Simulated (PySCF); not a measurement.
A series of related molecules.

All values: wB97X-D/def2-SVPD (PySCF) at GFN2-xTB geometries, gas phase, one conformer each. Core orbitals are frozen in the response; Δα² is half the sum of the squared differences of the principal polarisabilities.

(1) Rank by dipole moment, highest first.
A. `[CH3:1][C@H:2]1[SiH2:3][O:4][Si:5]1([NH2:6])[NH2:7]` with O4–Si5–N6–H -80° and 54°, O4–Si5–N7–H 177° and -47°
B. `[CH3:1][CH2:2][Si:3]([NH2:4])([NH2:5])[OH:6]` with C1–C2–Si3–N4 59°, C2–Si3–N4–H -46° and -178°, C2–Si3–N5–H 173° and -54°, C2–Si3–O6–H -67°
C. `[CH3:1][CH2:2][Si:3]([NH2:4])([NH2:5])[O:6][SiH3:7]` with C1–C2–Si3–N4 -179°, C2–Si3–N4–H 160° and -65°, C2–Si3–N5–H -49° and 176°, C2–Si3–O6–Si7 -40°

(2) Rank by polarisability anisotropy Δα, lowest first.
A. `[CH3:1][C@H:2]1[SiH2:3][O:4][Si:5]1([NH2:6])[NH2:7]` with O4–Si5–N6–H -80° and 54°, O4–Si5–N7–H 177° and -47°
B. `[CH3:1][CH2:2][Si:3]([NH2:4])([NH2:5])[OH:6]` with C1–C2–Si3–N4 59°, C2–Si3–N4–H -46° and -178°, C2–Si3–N5–H 173° and -54°, C2–Si3–O6–H -67°
C. `[CH2:1]=[CH:2][Si:3]([NH2:4])([NH2:5])[O:6][SiH3:7]` with C1–C2–Si3–N4 -24°, C2–Si3–N4–H 177° and -48°, C2–Si3–N5–H -71° and 151°, C2–Si3–O6–Si7 -38°

Results:

(1) A (1.57 D), C (0.90 D), B (0.49 D).

(2) B (1.32 Å³), A (2.36 Å³), C (3.25 Å³).

All values together:

```
                 SMILES                           change      formula  μ (D)  HOMO (eV)  LUMO (eV)  α (Å³)  Δα (Å³)  electrons  α per electron (Å³)
    CC[Si](N)(N)O[SiH3]                           parent  C2H12N2OSi2   0.90      -9.24       1.78   13.63     1.11         74                0.184
   C=C[Si](N)(N)O[SiH3]             C-C bond made double  C2H10N2OSi2   1.00      -9.27       1.59   13.63     3.25         72                0.189
          CC[Si](N)(N)O  terminal Si group replaced by H   C2H10N2OSi   0.49      -9.24       1.81   10.20     1.32         58                0.176
C[C@H]1[SiH2]O[Si]1(N)N   ring closed by a new Si-C bond  C2H10N2OSi2   1.57      -8.97       1.84   13.08     2.36         72                0.182
```

Conformers: `[CH3:1][CH2:2][Si:3]([NH2:4])([NH2:5])[O:6][SiH3:7]` with C1–C2–Si3–N4 -179°, C2–Si3–N4–H 160° and -65°, C2–Si3–N5–H -49° and 176°, C2–Si3–O6–Si7 -40°; `[CH2:1]=[CH:2][Si:3]([NH2:4])([NH2:5])[O:6][SiH3:7]` with C1–C2–Si3–N4 -24°, C2–Si3–N4–H 177° and -48°, C2–Si3–N5–H -71° and 151°, C2–Si3–O6–Si7 -38°; `[CH3:1][CH2:2][Si:3]([NH2:4])([NH2:5])[OH:6]` with C1–C2–Si3–N4 59°, C2–Si3–N4–H -46° and -178°, C2–Si3–N5–H 173° and -54°, C2–Si3–O6–H -67°; `[CH3:1][C@H:2]1[SiH2:3][O:4][Si:5]1([NH2:6])[NH2:7]` with O4–Si5–N6–H -80° and 54°, O4–Si5–N7–H 177° and -47°.

Give the shifts from the parent, `CC[Si](N)(N)O[SiH3]`.

```tsv
SMILES	change in μ (D)	change in HOMO (eV)	change in LUMO (eV)	change in mean α (Å³)
C=C[Si](N)(N)O[SiH3]	+0.10	-0.03	-0.19	0.00
CC[Si](N)(N)O	-0.41	0.00	+0.03	-3.43
C[C@H]1[SiH2]O[Si]1(N)N	+0.67	+0.27	+0.06	-0.55
```

Time and hardware: 4 timed runs behind this (TDDFT wB97X-D/def2-SVPD; inputs of 16 to 19 atoms) needed 72 s to 2.1 min of wall time each, on one thread of Arm Neoverse N1. The hosts were shared with other jobs, which can slow a run.
